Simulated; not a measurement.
Cost and difference from CCSD(T) for [SH2F]+ (multiplicity 1, 80 basis functions): one start relaxed (with any descent from a saddle) and its vibrations computed at each level with the program in def2-TZVP; correlated levels with the program's default frozen cores. Costs are ratios of processor time on one shared machine, given to one figure, and levels within a factor of 2 count as equal; they include the program's searches for a lower electronic state, finite-difference vibrations and, for the cheapest levels, a share of start-up time. The cheapest run took about 10 core-seconds; the ratios of the correlated levels grow steeply with the size of the molecule.

End geometry at CCSD(T) (restricted):

```xyz
4

S      0.0224    -0.5306    -0.0501
F     -0.6314     0.1445     1.1805
H     -0.5691     0.2004    -1.0333
H      1.1781     0.1858    -0.0971
```
Charge +1, spin multiplicity 1.

```
level    relative cost  geometry steps  largest bond-length difference (Å)  mean absolute wavenumber difference, modes matched by rank (cm⁻¹)
-------  -------------  --------------  ----------------------------------  -----------------------------------------------------------------
HF                   1              15                               0.037                                                                127
r2SCAN0              2              12                               0.015                                                                 19
MP2                  3              13                               0.005                                                                 28
CCSD(T)             20              12                  zero by definition                                                 zero by definition
```

CCSD(T) costs about 20 times the cheapest level here. Below it, the mean wavenumber difference runs from 19 cm⁻¹ (r2SCAN0) to 127 cm⁻¹ (HF).

CCSD(T) is a level with limits of its own, so these are differences from it and not errors.

The run left the plane of its flat start without a push: numerical noise or an electronic solution of lower symmetry broke it.
